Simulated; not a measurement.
`C[SiH](F)[SiH2]F` + H₂Se → `C[SiH](F)[SeH]` + `F[SiH3]` at 400 K and 1 bar (cleavage of the Si–Si bond).

Isolated molecules relaxed with PBE0-D4/def2-TZVP; ΔE leaves out vibrations. CBS: MP2 limit from def2 TZ/QZ plus the TZ coupled-cluster correction, frozen cores. This one scheme is used for every species. For Se outer-core shells are correlated without core-valence functions, which leaves a few kJ/mol of doubt a bond. Scalar relativity is left out up to krypton. One conformer a species, not always the lowest.

```
           species  CCSD(T)/CBS energy (Eh)  H − E (kJ/mol)  S (J/(mol·K))
`C[SiH](F)[SiH2]F`               -819.53717           217.0          412.1
              H₂Se              -2401.89790            49.4          229.5
  `C[SiH](F)[SeH]`              -2830.74610           180.6          375.4
         `F[SiH3]`               -390.72345            88.0          253.9
```

H − E and S are ideal-gas, rigid-rotor, harmonic terms from PBE0-D4/def2-TZVP, for one conformer and one mirror image of each species. 1 Eh = 2625.50 kJ/mol, R = 8.31446 J/(mol·K).

By hand: ΔE, ΔH, ΔS and ΔG.

ΔE = (-2830.74610) + (-390.72345) − (-819.53717) − (-2401.89790) = -0.03448 Eh = -90.5 kJ/mol. Δ(H − E) = 180.6 + 88.0 − 217.0 − 49.4 = 2.2, so ΔH = -88.3 kJ/mol. ΔS = 375.4 + 253.9 − 412.1 − 229.5 = -12.3 J/(mol·K). ΔG = -88.3 − 400 × (-12.3)/1000 = -83.4 kJ/mol.

By hand: the equilibrium constant, and the temperature at which ΔG would vanish if ΔH and ΔS stayed fixed.

log₁₀ K = −ΔG/(RT ln 10) = 10.9. ΔG = 0 at ΔH/ΔS = 7179 K, far beyond where these terms or the molecules hold.

The number of gas molecules stays the same, so ΔS is small and ΔH decides. A doubt of 5 kJ/mol in ΔE shifts log₁₀ K by 0.7 here. Other conformers and mirror images would add mixing entropy, several J/(mol·K) or more a flexible species. Modes under 60 cm⁻¹, often nearly free rotors, make the harmonic entropy too high. These are equilibria of isolated gas molecules and say nothing of rates. Largest T1 diagnostic: 0.012 (customary marks: 0.02 for closed shells, 0.045 for open ones).

Wall-clock times of runs on species here (3 to 11 atoms): PBE0-D4/def2-TZVP relaxation (4 runs), 2.8 to 21 s each; PBE0-D4/def2-TZVP vibrational analysis (4 runs), 4.5 s to 2.2 min each. They ran on 2 to 4 threads of various AMD EPYC and Arm Neoverse processors (where recorded). Some hosts were shared with other jobs. The program was a development build.
